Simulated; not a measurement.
The aim was a calculation of C₄H₆, charge +1, doublet, at a GFN2-xTB geometry (a state made from the parent by changing its charge; the spin is typed, not shown lowest) with SVWN5/STO-3G.

Input for the program:
Input:
```yaml
crystal:
  periodic: [false, false, false]
  atoms:
    - {symbol: C, position_ang: [1.71665213, 0.23385619, -0.65421520]}
    - {symbol: C, position_ang: [0.68274168, -0.14002771, 0.14349386]}
    - {symbol: C, position_ang: [-0.68274168, 0.14002771, -0.14349386]}
    - {symbol: C, position_ang: [-1.71665213, -0.23385619, 0.65421520]}
    - {symbol: H, position_ang: [1.60973557, 0.96661348, -1.44374069]}
    - {symbol: H, position_ang: [2.70290166, -0.19391727, -0.52929052]}
    - {symbol: H, position_ang: [0.88858126, -0.68913391, 1.05875241]}
    - {symbol: H, position_ang: [-0.88858126, 0.68913391, -1.05875241]}
    - {symbol: H, position_ang: [-2.70290166, 0.19391727, 0.52929052]}
    - {symbol: H, position_ang: [-1.60973557, -0.96661348, 1.44374069]}
basis:
  gaussian:
    orbitals: STO-3G
hamiltonian:
  xc: {name: SVWN5}
total_charge: 1
magnetization: {spin_polarized: true, initial_magnetization: 2}
```

Output, abridged:

```
Error: a molecule whose nuclei and cores have a total charge of 30 cannot have a net charge of 1 together with 2 unpaired electrons
```

**Question.** Why isn't this the intended calculation, and what should change?

**Answer.** initial_magnetization was given the multiplicity, not the unpaired electrons. The program stops before any SCF cycle: `Error: a molecule whose nuclei and cores have a total charge of 30 cannot have a net charge of 1 together with 2 unpaired electrons`. Mend: 1.
```diff
 total_charge: 1
-magnetization: {spin_polarized: true, initial_magnetization: 2}
+magnetization: {spin_polarized: true, initial_magnetization: 1}
```
The mended run converges to -152.31813 Eh.
